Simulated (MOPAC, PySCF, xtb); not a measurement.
Ligand exchange on a metal centre used in film growth or etching (Mo F-CH3). All species are isolated molecules in the gas phase. One relaxed conformer stands for each flexible species; it need not be the lowest.

Quantity: redistribution energy (mixed species minus the weighted end members), in eV. Semi-empirical values (MOPAC) are differences of heats of formation.

Level 1: M06-2X/6-31G* (LANL2DZ on Mo) // BP86-D3(BJ)/def2-SVP (PySCF)
Level 2: PBE/6-31G* (LANL2DZ on Mo) // BP86-D3(BJ)/def2-SVP (PySCF)
Level 3: AM1 // BP86-D3(BJ)/def2-SVP (MOPAC)
Level 4: GFN2-xTB (xtb)

| species | level 1 | level 2 | level 3 | level 4 |
|---|---|---|---|---|
| 2 of 6 F replaced by CH3: [Mo(F)4(CH3)2] | -0.87 | -0.408 | -0.56 | ? |
| 5 of 6 F replaced by CH3: [Mo(F)(CH3)5] | -0.60 | -0.365 | -0.214 | 0.023 |
| 1 of 6 F replaced by CH3: [Mo(F)5(CH3)] | -0.49 | -0.110 | -0.73 | ? |
| 3 of 6 F replaced by CH3: [Mo(F)3(CH3)3] | -0.81 | ? | -0.394 | ? |

### Question
Some entries are withheld; supply them.

### Answer

- 2 of 6 F replaced by CH3: [Mo(F)4(CH3)2], level 4: -0.113
- 1 of 6 F replaced by CH3: [Mo(F)5(CH3)], level 4: 0.126
- 3 of 6 F replaced by CH3: [Mo(F)3(CH3)3], level 2: -0.361
- 3 of 6 F replaced by CH3: [Mo(F)3(CH3)3], level 4: 0.49
